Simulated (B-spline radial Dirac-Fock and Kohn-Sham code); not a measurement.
# X-ray form factors of astatine in several charge states

Method: Dirac-Fock orbitals of the configuration average with a finite nucleus. Computed with a radial B-spline solver.

Configurations: At²⁰⁺ [Kr] 4d10 4f14 5s2 5p3; At²¹⁺ [Kr] 4d10 4f14 5s2 5p2; At²²⁺ [Kr] 4d10 4f14 5s2 5p1; At²³⁺ [Kr] 4d10 4f14 5s2; At²⁵⁺ [Kr] 4d10 4f14. The first column is f₀ of At²⁰⁺, the others are differences from it.

```csv
s (Å⁻¹),At²⁰⁺,Δ At²¹⁺,Δ At²²⁺,Δ At²³⁺,Δ At²⁵⁺
0,65.000,-1.000,-2.000,-3.000,-5.000
0.05,64.821,-0.986,-1.972,-2.958,-4.935
0.1,64.289,-0.943,-1.888,-2.835,-4.745
0.15,63.422,-0.876,-1.756,-2.639,-4.441
0.2,62.247,-0.788,-1.582,-2.382,-4.041
0.25,60.800,-0.685,-1.379,-2.080,-3.567
0.3,59.123,-0.573,-1.157,-1.751,-3.046
0.35,57.260,-0.458,-0.928,-1.411,-2.502
0.4,55.257,-0.346,-0.705,-1.078,-1.963
0.45,53.159,-0.242,-0.497,-0.766,-1.450
0.5,51.007,-0.150,-0.312,-0.487,-0.982
0.6,46.683,-0.009,-0.028,-0.057,-0.232
0.7,42.509,+0.068,+0.132,+0.191,+0.238
0.8,38.625,+0.093,+0.186,+0.278,+0.448
0.9,35.095,+0.082,+0.167,+0.254,+0.459
1,31.936,+0.053,+0.110,+0.170,+0.352
1.1,29.137,+0.020,+0.044,+0.071,+0.195
1.2,26.677,-0.007,-0.012,-0.014,+0.043
1.4,22.668,-0.033,-0.067,-0.101,-0.150
1.6,19.693,-0.029,-0.061,-0.094,-0.178
```
